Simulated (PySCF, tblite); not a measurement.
Parent: `[CH3:1][c:2]1[cH:3][n:4][n:5]([CH3:6])[c:7]1[CH3:8]`, C6H10N2.

Structures optimised with GFN2-xTB, isolated species. One conformer each, not checked by frequencies here.

```tsv
coordinate of the parent	value
C1–C2	1.490 Å
C2–C3	1.403 Å
C3–N4	1.320 Å
N4–N5	1.331 Å
N5–C6	1.432 Å
N5–C7	1.355 Å
C7–C8	1.485 Å
C2–C7	1.385 Å
C1–C2–C3	127.7°
C1–C2–C7	128.0°
C3–C2–C7	104.2°
C2–C3–N4	111.3°
C3–N4–N5	105.9°
N4–N5–C6	120.6°
N4–N5–C7	112.0°
C6–N5–C7	127.4°
N5–C7–C8	122.4°
C2–C7–N5	106.5°
C2–C7–C8	131.1°
```

How does the shared frame change in `[CH2:1]=[CH:2][c:3]1[c:4]([CH3:5])[cH:6][n:7][n:8]1[CH3:9]` with C1–C2–C3–C4 -4°, C7H10N2? Atoms pair as C1 = C5, C2 = C4, C3 = C6, N4 = N7, N5 = N8, C6 = C9, C7 = C3, C8 = C2 (parent first).

| parent | relative | value in the relative | change |
| --- | --- | --- | --- |
| C1–C2 | C5–C4 | 1.488 Å | -0.002 |
| C2–C3 | C4–C6 | 1.399 Å | -0.004 |
| C3–N4 | C6–N7 | 1.321 Å | +0.001 |
| N4–N5 | N7–N8 | 1.325 Å | -0.006 |
| N5–C6 | N8–C9 | 1.434 Å | +0.002 |
| N5–C7 | N8–C3 | 1.363 Å | +0.008 |
| C7–C8 | C3–C2 | 1.440 Å | -0.045 |
| C2–C7 | C4–C3 | 1.397 Å | +0.012 |
| C1–C2–C3 | C5–C4–C6 | 126.0° | -1.7 |
| C1–C2–C7 | C5–C4–C3 | 129.6° | +1.6 |
| C3–C2–C7 | C6–C4–C3 | 104.4° | +0.2 |
| C2–C3–N4 | C4–C6–N7 | 111.4° | +0.1 |
| C3–N4–N5 | C6–N7–N8 | 106.2° | +0.3 |
| N4–N5–C6 | N7–N8–C9 | 119.3° | -1.3 |
| N4–N5–C7 | N7–N8–C3 | 112.2° | +0.2 |
| C6–N5–C7 | C9–N8–C3 | 128.4° | +1.0 |
| N5–C7–C8 | N8–C3–C2 | 121.4° | -1.0 |
| C2–C7–N5 | C4–C3–N8 | 105.8° | -0.7 |
| C2–C7–C8 | C4–C3–C2 | 132.8° | +1.7 |

Of the parent's bonds, C7–C8 changes most (-0.045 Å). Bonds of the relative outside the shared frame: C1=C2 1.330 Å.

All values are computed, not measured.

Run times: wall time 52 s, on one thread of Intel Xeon Platinum 8488C (where recorded). Some hosts were shared with other jobs, which can slow a run.
